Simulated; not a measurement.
The numbers below are computed, except where a source is named.
Pm3+, configuration [Kr] 4d10 4f4 5s2 5p5 6s1 (not the ground configuration). Level of theory: non-relativistic Kohn-Sham, AM05, spin-polarised, spherical densities, point nucleus; open shells are filled with parallel spins first (spin-orbit coupling, left out, can overturn this in heavy ions); relativity is left out, which matters for an element this heavy (a radial shooting solver on a logarithmic mesh with Libxc functionals).

X-ray form factor f0, the Fourier transform of the density (f0(0) = 58):

| sin(theta)/lambda (1/angstrom) | f0 (electrons) |
|---|---|
| 0.05 | 57.191 |
| 0.1 | 55.050 |
| 0.15 | 52.167 |
| 0.2 | 49.027 |
| 0.25 | 45.888 |
| 0.3 | 42.877 |
| 0.4 | 37.496 |
| 0.5 | 33.047 |
| 0.6 | 29.335 |
| 0.8 | 23.512 |
| 1 | 19.535 |
| 1.25 | 16.418 |
| 1.5 | 14.208 |
| 2 | 10.388 |

Run time: the calculation behind this took 0.2 s of wall time on one thread of Arm Neoverse V2. The host was shared, so the time is rough.
